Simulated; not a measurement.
Values are calculated unless marked as measured or tabulated.
Correlation energies from several functionals, in hartree. Species: No [Rn] 5f14 7s2; Sn4+ [Kr] 4d10. Level of theory: non-relativistic Kohn-Sham, r2SCAN, spin-polarised, spherical densities, point nucleus; meta-GGA in the generalised Kohn-Sham scheme (a radial shooting solver on a logarithmic mesh with Libxc functionals). Every spin shell is full or empty, so the densities are truly spherical. Functionals are evaluated on that one density, not self-consistently.

functional       No     Sn4+
PW92        -10.973  -4.5815
PZ          -10.987  -4.5796
PBE         -6.6177  -2.5500
P86         -7.4076  -2.8820
OP (B88)    -5.5650  -2.3545
TPSS        -6.6150  -2.5519
revTPSS     -6.6640  -2.5783
B95         -8.2702  -3.1246
Tao-Mo      -6.4984  -2.4649

Run times: of two timed runs behind this, the shorter took 0.38 s of wall time and the longer 0.72 s, on one thread (processor not recorded).
